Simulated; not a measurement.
All-electron atom: Ac II in [Rn] 5f0.5 7s1.5 (fractional occupations, a model configuration). All-electron calculation, scalar-relativistic Kohn-Sham, LDA (Slater exchange, Perdew-Wang correlation), spin-unpolarised, spherical densities, point nucleus. Program: a radial shooting solver on a logarithmic mesh with Libxc functionals.

X-ray form factor f0, the Fourier transform of the density (f0(0) = 88):

| sin(theta)/lambda (1/angstrom) | f0 (electrons) |
|---|---|
| 0.05 | 86.553 |
| 0.1 | 83.039 |
| 0.15 | 78.785 |
| 0.2 | 74.462 |
| 0.25 | 70.290 |
| 0.3 | 66.380 |
| 0.4 | 59.485 |
| 0.5 | 53.624 |
| 0.6 | 48.517 |
| 0.8 | 40.174 |
| 1 | 33.853 |
| 1.25 | 27.734 |
| 1.5 | 22.937 |
| 2 | 16.787 |

Timing: the run behind this took 0.18 s of wall time on one thread (processor not recorded).
